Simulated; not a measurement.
Results of a calculation; reference values are marked as such.
Cm2+, configuration [Rn] 5f8.

Code: a radial shooting solver on a logarithmic mesh with Libxc functionals. Model: Dirac Kohn-Sham, PBE, spin-unpolarised, spherical densities, finite nucleus; open shells fill j = l - 1/2 first; Fermi nuclear charge, rms radius 5.8153 fm.

Energy parts (Ry):
total: -62677.8179
kinetic: 78518.0090
electron-nucleus: -163315.2223
Hartree: 23155.5883
exchange-correlation: -1036.1929

Orbitals (lengths in bohr, moments of r in powers of bohr; <r^-3> diverges for s and p1/2; r(max) is where P^2 peaks):
| orbital | occ. | eigenvalue (Ry) | <1/r> | r(max) | <r^-3> | small-component weight |
|---|---|---|---|---|---|---|
| 1s1/2 | 2 | -9435.052 | 132.4 | 0.007512 | - | 1.41e-01 |
| 2s1/2 | 2 | -1791.951 | 33.81 | 0.04546 | - | 3.34e-02 |
| 2p1/2 | 2 | -1732.744 | 33.83 | 0.03201 | - | 3.37e-02 |
| 2p3/2 | 4 | -1384.427 | 23.94 | 0.04148 | 41300 | 2.79e-02 |
| 3s1/2 | 2 | -459.1501 | 12.25 | 0.1286 | - | 1.16e-02 |
| 3p1/2 | 2 | -431.6464 | 12.17 | 0.1186 | - | 1.15e-02 |
| 3p3/2 | 4 | -350.4961 | 9.547 | 0.1373 | 10440 | 9.85e-03 |
| 3d3/2 | 4 | -306.7502 | 9.451 | 0.1052 | 1866 | 9.74e-03 |
| 3d5/2 | 6 | -290.6912 | 8.946 | 0.1102 | 1399 | 9.33e-03 |
| 4s1/2 | 2 | -120.5040 | 5.255 | 0.2856 | - | 4.26e-03 |
| 4p1/2 | 2 | -107.8416 | 5.149 | 0.2810 | - | 4.17e-03 |
| 4p3/2 | 4 | -86.23255 | 4.251 | 0.3167 | 2820 | 3.52e-03 |
| 4d3/2 | 4 | -66.05523 | 4.075 | 0.3038 | 477.4 | 3.30e-03 |
| 4d5/2 | 6 | -62.13901 | 3.898 | 0.3138 | 347.8 | 3.15e-03 |
| 4f5/2 | 6 | -35.57154 | 3.647 | 0.2643 | 88.18 | 2.81e-03 |
| 4f7/2 | 8 | -34.51433 | 3.580 | 0.2686 | 82.05 | 2.75e-03 |
| 5s1/2 | 2 | -27.90418 | 2.362 | 0.5867 | - | 1.43e-03 |
| 5p1/2 | 2 | -22.81219 | 2.251 | 0.6008 | - | 1.33e-03 |
| 5p3/2 | 4 | -17.44336 | 1.912 | 0.6734 | 696.9 | 1.09e-03 |
| 5d3/2 | 4 | -9.96017 | 1.691 | 0.7197 | 99.36 | 8.88e-04 |
| 5d5/2 | 6 | -9.16133 | 1.621 | 0.7430 | 71.12 | 8.36e-04 |
| 6s1/2 | 2 | -4.83846 | 0.9832 | 1.243 | - | 3.41e-04 |
| 6p1/2 | 2 | -3.35787 | 0.8691 | 1.352 | - | 2.71e-04 |
| 6p3/2 | 4 | -2.52340 | 0.7240 | 1.561 | 101.6 | 1.97e-04 |
| 5f5/2 | 6 | -1.26074 | 1.073 | 0.9192 | 8.497 | 3.98e-04 |
| 5f7/2 | 2 | -1.16484 | 1.038 | 0.9387 | 7.601 | 3.76e-04 |

The highest occupied level is 5f7/2 at -15.848 eV. The density falls to 0.001 e/bohr^3 at r = 3.68 bohr. The electron density at the nucleus is 8.671e+06 e/bohr^3. Summed over all electrons, <r^2> = 55.53 bohr^2, which gives a Langevin (diamagnetic) susceptibility term of -44 x 10^-6 cm^3/mol.

The run behind this took 0.27 s of wall time on one thread (processor not recorded).
